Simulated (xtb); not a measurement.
Intended: C2H2F3O2 (SMILES OC(=[OH+])C(F)(F)F), charge +1, singlet, geometry from GFN2-xTB, GFN2-xTB (xtb).

Here is a job for xtb.
```
$ xtb mol.xyz --gfn 2 --json

# file mol.xyz
9

O      1.60853260    -0.88459897     0.02028416
C      0.90805593     0.14957858    -0.08119017
O      1.25456321     1.33780754    -0.27055162
C     -0.66666345    -0.09815298     0.05643252
F     -1.30533713     1.03736901    -0.08535804
F     -0.89868137    -0.60744521     1.24860373
F     -1.03378219    -0.94934942    -0.87846494
H      2.59287415    -0.88028630    -0.04247575
H      2.19421086     1.62089485    -0.36986561

# file .CHRG
2
```

It wrote (shortened):

```
   ID    Z sym.   atoms
    1    8 O      1, 3
    2    6 C      2, 4
    3    9 F      5-7
    4    1 H      8, 9

           -------------------------------------------------
          |                Calculation Setup                |
           -------------------------------------------------

           -------------------------------------------------
          |                 G F N 2 - x T B                 |
           -------------------------------------------------

          ...................................................
          :                      SETUP                      :
          :.................................................:
          :  # basis functions                  30          :
          :  # atomic orbitals                  30          :
          :  # shells                           16          :
          :  # electrons                        41          :
          :  max. iterations                   250          :
          :  Hamiltonian                  GFN2-xTB          :
          :  restarted?                      false          :
          :  GBSA solvation                  false          :
          :  PC potential                    false          :
          :  electronic temp.          300.0000000     K    :
          :  accuracy                    1.0000000          :
          :  -> integral cutoff          0.2500000E+02      :
          :  -> integral neglect         0.1000000E-07      :
          :  -> SCF convergence          0.1000000E-05 Eh   :
          :  -> wf. convergence          0.1000000E-03 e    :
          :  Broyden damping             0.4000000          :
          :  net charge                          2          :
          :  unpaired electrons                  0          :
          ...................................................

 iter      E             dE          RMSdq      gap      omega  full diag
   1    -26.3572977 -0.263573E+02  0.478E+00    5.67       0.0  T
   2    -26.3841626 -0.268649E-01  0.265E+00    4.66       1.0  T
   3    -26.3843035 -0.140922E-03  0.114E+00    4.70       1.0  T
   4    -26.3862029 -0.189943E-02  0.170E-01    4.62       1.0  T
   5    -26.3863014 -0.985032E-04  0.952E-02    4.69       1.0  T
   6    -26.3863540 -0.525612E-04  0.474E-02    4.69       1.0  T
   7    -26.3863654 -0.114046E-04  0.200E-02    4.69       1.7  T
   8    -26.3863665 -0.107832E-05  0.580E-03    4.69       5.7  T
[...]
         :: total energy             -26.260211374014 Eh    ::
[...]
     4   6 C        3.318     0.508    17.226     6.611
     5   9 F        0.790     0.078     8.730     3.490
     6   9 F        0.791     0.078     8.726     3.489
     7   9 F        0.791     0.078     8.724     3.489
     8   1 H        0.802     0.508     0.328     0.900
     9   1 H        0.802     0.507     0.329     0.901

 Mol. C6AA /au·bohr⁶  :        695.594901
 Mol. C8AA /au·bohr⁸  :      14831.617327
 Mol. α(0) /au        :         36.886121

Wiberg/Mayer (AO) data.
largest (>0.10) Wiberg bond orders for each atom

 ---------------------------------------------------------------------------
     #   Z sym  total        # sym  WBO       # sym  WBO       # sym  WBO
 ---------------------------------------------------------------------------
     1   8 O    2.568 --     2 C    1.548     8 H    0.695     3 O    0.245
     2   6 C    3.922 --     3 O    1.552     1 O    1.548     4 C    0.693
     3   8 O    2.566 --     2 C    1.552     9 H    0.696     1 O    0.245
     4   6 C    3.896 --     5 F    1.062     7 F    1.047     6 F    1.046
                             2 C    0.693
     5   9 F    1.440 --     4 C    1.062     7 F    0.145     6 F    0.145
     6   9 F    1.438 --     4 C    1.046     5 F    0.145     7 F    0.145
     7   9 F    1.438 --     4 C    1.047     5 F    0.145     6 F    0.145
     8   1 H    0.741 --     1 O    0.695
     9   1 H    0.742 --     3 O    0.696
 ---------------------------------------------------------------------------

Topologies differ in total number of bonds
Writing topology from bond orders to xtbtopo.mol

molecular dipole:
                 x           y           z       tot (Debye)
 q only:        3.722       0.583      -0.323
   full:        4.026       0.626      -0.349      10.394
molecular quadrupole (traceless):
                xx          xy          yy          xz          yz          zz
 q only:       19.176       3.905      -5.694      -2.674      -1.401     -13.482
  q+dip:       22.575       4.939      -8.337      -3.092      -1.202     -14.239
   full:       22.305       4.976      -8.728      -3.037      -1.053     -13.577

           -------------------------------------------------
          | TOTAL ENERGY              -26.260211374014 Eh   |
          | GRADIENT NORM               0.107064004513 Eh/α |
          | HOMO-LUMO GAP               4.687290215520 eV   |
           -------------------------------------------------

normal termination of xtb
```

Question: Why isn't this the intended calculation, and what should change?

Answer: A .CHRG file left from another job sets the charge, as no --chrg was typed. The run ends without an error, but with the wrong result: -26.26021 Eh against -27.10865 Eh for the correct input (532.4 kcal/mol). Signs: gap 4.69 eV in place of 4.08 eV; gradient norm 0.107 Eh/bohr in place of 0.000 Eh/bohr. Mend: delete the file or type --chrg.
```diff
-$ xtb mol.xyz --gfn 2 --json
+$ xtb mol.xyz --gfn 2 --chrg 1 --uhf 0 --json
-# file .CHRG
-2
-
```
